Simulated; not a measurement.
# Reading a saddle point

A first-order saddle point of CH₇FGaN, closed shell, PBE0-D4/def2-TZVP, with one imaginary mode of 907i cm⁻¹:

```
11
angstrom
Ga -0.0975 0.1622 -0.1292
F 1.2649 0.6823 -1.5684
C 0.7826 -0.7181 1.3654
N -1.7147 -0.1603 -0.8940
H 0.8048 1.5669 -0.9465
H 0.1837 1.9209 -0.2125
H 1.8628 -0.5999 1.2745
H 0.4640 -0.2751 2.3109
H 0.5450 -1.7828 1.3878
H -2.1380 -1.0708 -0.8189
H -1.9576 0.2746 -1.7691
```

Basis: def2-TZVPP and def2-QZVPP; cores frozen in the correlated methods. Filled d shells of the heavier atoms are correlated. The def2 sets are not built for correlating such inner shells, so the correlated values are less sure here. Extrapolation: Hartree–Fock as exp(−7.88 √X), correlation as X^−2.97.

Which contacts change along the imaginary mode, and what lies on either side? (A judgement: the text doesn't fix the answer.)

By the calculation: The step is CH₅FGaN ([CH3][Ga]([NH2])[F]) + H₂ → CH₆GaN ([CH3][GaH][NH2]) + HF, with the molecules in contact on both sides. Shortening one way: Ga1–H6, F2–H5; lengthening the same way: Ga1–F2, H5–H6.
```tsv
pair	one side (Å)	saddle (Å)	other side (Å)
Ga1–H6	3.15	1.78	1.59
F2–H5	2.64	1.18	0.93
Ga1–F2	1.77	2.05	3.29
H5–H6	0.75	1.02	1.61
```

Which side is lower, and how far does the saddle lie above each? (An estimate is asked for; the value comes from the calculation.)

By the calculation: The side with Ga1–F2, H5–H6 short is lower by 0.706 eV; the saddle lies 1.275 eV above it and 0.569 eV above the other (CCSD(T) at an estimated basis limit (MP2 extrapolated from triple and quadruple zeta, plus CCSD(T) − MP2 in triple zeta); electronic energies).

T1 diagnostic: at most 0.013.

Labels in which every atom is bracketed show which atoms are joined, not bond orders.

For scale, one of the runs: CCSD(T)/def2-TZVPP, 239 basis functions, launched by `dft run in.yaml --threads 8 --pin off --events-out ev --progress --plain --max-ram 19148MiB`. Time: 45 s of wall clock on 8 CPU threads of an Intel Xeon Platinum 8488C; the host was shared. Peak host memory: 4.8 GiB.
